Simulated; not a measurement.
Exchange energies: the exact (Fock) value of the Kohn-Sham orbitals and density-functional approximations, as 100 (|E| - |E exact|)/|E exact|, negative where the magnitude is too small. Species: Ac2+ [Rn] 7s1; Ti4+ [Ar]; Cd+ [Kr] 4d10 5s1; H 1s1. Calculated with a radial shooting solver on a logarithmic mesh with Libxc functionals: non-relativistic Kohn-Sham, PBE, spin-polarised, spherical densities, point nucleus. Every spin shell is full or empty, so the densities are truly spherical. Functionals are evaluated on that one density, not self-consistently.

[
 {"functional": "exact (hartree)", "Ac2+": "-408.069", "Ti4+": "-39.6727", "Cd+": "-148.651", "H": "-0.306825"},
 {"functional": "LDA", "Ac2+": "-3.67", "Ti4+": "-7.29", "Cd+": "-4.92", "H": "-14.03"},
 {"functional": "RPBE", "Ac2+": "-0.27", "Ti4+": "-0.09", "Cd+": "-0.21", "H": "+0.06"},
 {"functional": "OPTX", "Ac2+": "+1.96", "Ti4+": "+0.22", "Cd+": "+1.21", "H": "-0.25"},
 {"functional": "WC", "Ac2+": "-0.63", "Ti4+": "-1.44", "Cd+": "-0.86", "H": "-3.67"},
 {"functional": "AM05", "Ac2+": "-3.50", "Ti4+": "-6.45", "Cd+": "-4.57", "H": "-10.80"},
 {"functional": "SOGGA", "Ac2+": "-1.77", "Ti4+": "-3.29", "Cd+": "-2.30", "H": "-6.21"},
 {"functional": "r2SCAN", "Ac2+": "-0.24", "Ti4+": "0.00", "Cd+": "-0.08", "H": "+0.22"},
 {"functional": "MS2", "Ac2+": "-0.71", "Ti4+": "-0.04", "Cd+": "-0.56", "H": "+0.30"}
]

Cost: 4 timed runs behind this needed 0.1 to 0.45 s of wall time each, on one thread (processor not recorded).
